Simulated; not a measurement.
Species: the chromium ion Cr11+. Configuration: [Ne] 3s1 3p2 (not the ground configuration). All-electron calculation, scalar-relativistic Kohn-Sham, PBEsol, spin-polarised, spherical densities, finite nucleus; open shells are filled with parallel spins first; Fermi nuclear charge, rms radius 3.6452 fm. Program: a radial shooting solver on a logarithmic mesh with Libxc functionals.

Normalised radial functions P(r) = r R(r), r in bohr:

```
   r/bohr * 2p up, o 3s down (the largest magnitude, 1.91, reaches the edge; | marks zero, & curves that meet)
 0.002935                             *o
 0.003672                             * o
  0.00463                             * o
 0.005793                             * o
 0.007247                             *  o
 0.009067                             *  o
  0.01134                             |*  o
  0.01419                             |*  o
   0.0179                             | *  o
  0.02239                             | *   o
  0.02801                             |  *  o
  0.03505                             |    *o
  0.04384                             |    o *
  0.05485                             |   o     *
  0.06862                             | o          *
  0.08654                            o|                *
   0.1083                         o   |                    *
   0.1355                      o      |                       *
   0.1695                   o         |                          *
    0.212                   o         |                          *
   0.2652                     o       |                        *
   0.3345                           o |                   *
   0.4185                             |     o       *
   0.5236                             |        *    o
    0.655                             |   *             o
   0.8195                             | *              o
    1.025                             *            o
    1.293                             *      o
    1.617                             *  o
    2.024                             *o
    2.532                             &
```

2p up: eigenvalue -851.68 eV, 0 radial nodes, <r> = 0.257 bohr, 90 % of the charge inside 0.421 bohr. 3s down (empty): eigenvalue -303.64 eV, 2 radial nodes at r = 0.0828, 0.352 bohr, <r> = 0.772 bohr, 90 % of the charge inside 1.13 bohr.

The calculation behind this took 0.12 s of wall time on one thread (processor not recorded).
